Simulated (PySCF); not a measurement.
Orbital gap (eV) of eight compounds of closed-shell metals: PBE beside PBE0, computed with PySCF for isolated molecules in the bases named; differences from unrounded values. The eight are the first of their class met in an unordered collection, after screening for sound electronic states; none was chosen by its value. Each molecule has one DFT geometry for both levels.

```tsv
molecule	basis	PBE0	PBE	difference
C3H8AlCl, SMILES C[CH2][Al]([CH3])[Cl]	def2-TZVP	6.91	4.88	-2.03
Ga(Cl)2(OMe) (CH3Cl2GaO), SMILES C[O][Ga]([Cl])[Cl]	def2-TZVP	6.74	4.28	-2.46
Al(F)(Br)(Et) (C2H5AlBrF), SMILES C[CH2][Al]([F])[Br]	def2-TZVP	7.58	5.54	-2.03
BrGaH3NO, SMILES [NH2][Ga]([OH])[Br]	def2-TZVP	6.84	(withheld)	(withheld)
C2H6AlBr, SMILES [CH3][Al]([CH3])[Br]	def2-TZVP	6.95	(withheld)	(withheld)
Al₂H₄O₄, SMILES [Al]([OH])([OH])[Al]([OH])[OH]	def2-TZVP	7.26	5.41	-1.86
Al(Cl)(Me)(OSiH3) (CH₆AlClOSi), SMILES [CH3][Al]([Cl])[O][SiH3]	def2-TZVP	8.12	(withheld)	(withheld)
Ga(F)2(SeH) (F2GaHSe), SMILES [F][Ga]([F])[SeH]	def2-TZVPD	6.32	4.26	-2.06
```

**Question.** Complete the blanks. (Estimate from the structure and the level; the computed values follow.)

**Answer.** 
- Al(Cl)(Me)(OSiH3) (CH₆AlClOSi), SMILES [CH3][Al]([Cl])[O][SiH3], PBE: 5.87
- Al(Cl)(Me)(OSiH3) (CH₆AlClOSi), SMILES [CH3][Al]([Cl])[O][SiH3], difference: -2.25
- C2H6AlBr, SMILES [CH3][Al]([CH3])[Br], PBE: 4.94
- C2H6AlBr, SMILES [CH3][Al]([CH3])[Br], difference: -2.01
- BrGaH3NO, SMILES [NH2][Ga]([OH])[Br], PBE: 4.48
- BrGaH3NO, SMILES [NH2][Ga]([OH])[Br], difference: -2.36

PBE lies below PBE0 in 8 and above it in 0 of the eight; the mean signed difference is -2.13 and the largest -2.46 eV.
